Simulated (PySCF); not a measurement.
# Do core-level shifts follow atomic charges?

Compound: C5H8OSi.
Bonds: C1–C2 (triple), C2–C3, C3–C4 (double), C3–C5, C5–O6, O6–Si7. Hydrogens: H8 on C1; H9, H10 on C4; H11, H12 on C5; H13, H14, H15 on Si7.

Binding energies: PySCF, delta-SCF UKS SCAN, pcX-2 on the ionised atom, pcseg-1 elsewhere, spin-free X2C. Charges: PBE0/pcSseg-1 ground-state density, for the ionised atom.

| atom | environment | C 1s (eV) | Mulliken (e) | IAO (e) | Hirshfeld (e) | ESP (e) |
| --- | --- | --- | --- | --- | --- | --- |
| C4 | terminal =CH2 carbon | 289.93 | -0.027 | -0.289 | -0.088 | -0.509 |
| C1 | terminal alkyne carbon | 290.17 | -0.376 | -0.234 | -0.110 | -0.371 |
| C2 | alkyne carbon | 290.75 | +0.392 | -0.034 | -0.043 | -0.118 |
| C3 | fully substituted alkene carbon | 291.24 | -0.493 | -0.013 | +0.003 | +0.289 |
| C5 | sp3 carbon bound to oxygen | 292.56 | +0.214 | -0.042 | +0.013 | -0.110 |

Give the correlation coefficient and slope of binding energy on charge for each scheme.

Hirshfeld: r = 0.89, slope 17.0 eV per e; IAO: r = 0.74, slope 6.0 eV per e; ESP: r = 0.57, slope 1.9 eV per e; Mulliken: r = 0.28, slope 0.8 eV per e. Hirshfeld charges have the highest r, on only 5 points.

The point-charge model writes a binding energy as kq + V + constant, with V the potential of the other atoms' charges at the site. What does it give with the Mulliken charges?

V = Σ 14.40 eV Å × q/r over all other atoms: -0.65 eV at C4, +4.54 eV at C1, -6.78 eV at C2, +4.93 eV at C3, -3.81 eV at C5. Fitting binding energy − V to q gives k = 14.3 eV per e and leaves an rms residual of 1.05 eV, against 0.89 eV for the fit on q alone. The model has no term for differences in relaxation between sites.

Spin contamination (⟨S²⟩ against 0.75 for a pure doublet) is marked for C 1s of C2 (0.93) and C 1s of C3 (0.89), which makes these values less certain. Geometry: PBE0-D3(BJ)/def2-SVP, one conformer, isolated molecule.

Shape of the structure used: `[CH:1]#[C:2][C:3](=[CH2:4])[CH2:5][O:6][SiH3:7]`: C2–C3–C5–O6 180°, C3–C5–O6–Si7 173°.

Run times: of two timed runs behind this (inputs of 15 atoms), the shorter needed 78 s of wall time and the longer 3.6 min, on one thread of Intel Xeon at 2.5 GHz. For example: PBE0/pcSseg-1 NMR shielding, 78 s. The hosts were shared, so the times are rough.
